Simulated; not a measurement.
Reactions of C3H5FGe, SMILES `C#[C][GeH]([CH3])[F]`.

Calculated with an electronic-structure code (gas phase, PBE0-D4/def2-TZVP geometries, no zero-point term in ΔE). CBS: MP2 limit from def2 TZ/QZ plus the TZ coupled-cluster correction, frozen cores. This one scheme is used for every species. Functionals use def2-TZVPP. For Ge outer-core shells are correlated without core-valence functions, which leaves a few kJ/mol of doubt a bond. Scalar relativity is left out up to krypton. One conformer a species, not always the lowest.

```json
{"reaction": "`C#[C][GeH]([CH3])[F]` + `CCCCN` → `CCCCNC` + `C#[C][GeH2][F]`", "HF/CBS(def2) (kcal/mol)": "15.2", "r2SCAN-D4 (kcal/mol)": "16.8"}
{"reaction": "`C#[C][GeH]([CH3])[F]` + `CCO` → `CC[O][GeH]([CH3])[F]` + `C#C`", "HF/CBS(def2) (kcal/mol)": "-7.7", "r2SCAN-D4 (kcal/mol)": "-7.2"}
{"reaction": "`C#[C][GeH]([CH3])[F]` + `BC=C` → `[BH2][GeH]([CH3])[F]` + `C#CC=C`", "HF/CBS(def2) (kcal/mol)": "18.4", "r2SCAN-D4 (kcal/mol)": "13.8"}
{"reaction": "`C#[C][GeH]([CH3])[F]` → `FC1=[CH][GeH2][CH2]1`", "HF/CBS(def2) (kcal/mol)": "31.8", "r2SCAN-D4 (kcal/mol)": "19.5"}
{"reaction": "`C#[C][GeH]([CH3])[F]` + `BN` → `B[NH][GeH]([CH3])[F]` + `C#C`", "HF/CBS(def2) (kcal/mol)": "0.7", "r2SCAN-D4 (kcal/mol)": "1.6"}
{"reaction": "`C#[C][GeH]([CH3])[F]` + `CC(C)(C)N` → `[CH3][GeH]([F])[NH]C(C)(C)C` + `C#C`", "HF/CBS(def2) (kcal/mol)": "2.4", "r2SCAN-D4 (kcal/mol)": "-0.5"}
{"reaction": "`C#[C][GeH]([CH3])[F]` + H₂ → `[CH3][GeH2][F]` + `C#C`", "HF/CBS(def2) (kcal/mol)": "-3.2", "r2SCAN-D4 (kcal/mol)": "1.4"}
{"reaction": "`C#[C][GeH]([CH3])[F]` → `FC1=C[CH]1[GeH3]`", "HF/CBS(def2) (kcal/mol)": "80.5", "r2SCAN-D4 (kcal/mol)": "67.8"}
{"reaction": "`C#[C][GeH]([CH3])[F]` → `C#CC` + `[F][GeH]`", "HF/CBS(def2) (kcal/mol)": "32.4", "r2SCAN-D4 (kcal/mol)": "38.0"}
{"reaction": "`C#[C][GeH]([CH3])[F]` → `C#CF` + `[CH3][GeH]`", "HF/CBS(def2) (kcal/mol)": "91.5", "r2SCAN-D4 (kcal/mol)": "94.3"}
```

Task: Give the CCSD(T)/CBS values in the same order. (An estimate is asked.)

Result: The calculation gave: 17.5, -7.3, 16.0, 24.7, 0.3, -1.7, 1.2, 74.4, 37.8, 94.7 kcal/mol.

Largest T1 diagnostic: 0.014, for `[F][GeH]`.

Wall times of runs on species here (2 to 22 atoms): PBE0-D4/def2-TZVPP single point (22 runs), 0.05 to 6.5 s each on 2 to 6 threads, plus one NVIDIA H100 GPU for 3 of the runs; r2SCAN-D4/def2-TZVPP single point (22 runs), 0.2 to 8 s each on 2 to 6 threads, plus one NVIDIA H100 GPU for 3 of the runs; CCSD(T)/def2-TZVPP single point (22 runs), 0.1 s to 10 min each on 2 to 6 threads, plus one NVIDIA H100 GPU for 3 of the runs; PBE0-D4/def2-TZVP vibrational analysis (17 runs), 0.15 s to 5.1 min each on 2 to 4 threads. They ran on various AMD EPYC, Arm Neoverse and Intel Xeon processors (where recorded). Some hosts and some GPUs were shared with other jobs. The program was a development build.
